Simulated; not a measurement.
Input file:

```yaml
crystal:
  periodic: [false, false, false]
  atoms:
    - { symbol: B, position_ang: [0.0, 0.0, 0.0] }
    - { symbol: H, position_ang: [0.0, 0.0, 1.54] }
    - { symbol: H, position_ang: [1.0305, 0.0, -0.595] }
    - { symbol: F, position_ang: [-1.1431, 0.0, -0.66] }
    - { symbol: O, position_ang: [0.0715, -1.6212, 0.5392] }
    - { symbol: Al, position_ang: [-0.7444, -2.995, -0.2453] }
    - { symbol: H, position_ang: [0.0056, -4.3518, -0.419] }
    - { symbol: H, position_ang: [-2.2093, -2.8421, -0.7592] }
    - { symbol: H, position_ang: [0.0379, -0.8605, 1.537] }
basis:
  gaussian: { orbitals: "6-31G*" }
hamiltonian:
  xc: pbe0
  dispersion: d4
relax:
  f_tol: 0.15
  max_steps: 25
  restrain:
    - { distance: [0, 4], at: 2.61, k: 30.0 }
    - { distance: [8, 1], at: 1.86, k: 30.0 }
    - { distance: [0, 1], at: 1.19, k: 30.0 }
    - { distance: [8, 4], at: 1.01, k: 30.0 }
```

Run as:

```bash
$ dft run input.yaml --threads 1 --pin off --max-ram 2048MiB --backend cpu --events-out ev --progress --plain --runs-dir out
```

Hardware: 1 thread of Intel(R) Xeon(R) Platinum 8259CL CPU @ 2.50GHz (Skylake/Cascade Lake) (shared host).

**Question.** Roughly how long does this run take, and how much memory?

**Answer.** 46 s, with a peak of 0.18 GiB, for 10 ionic steps.
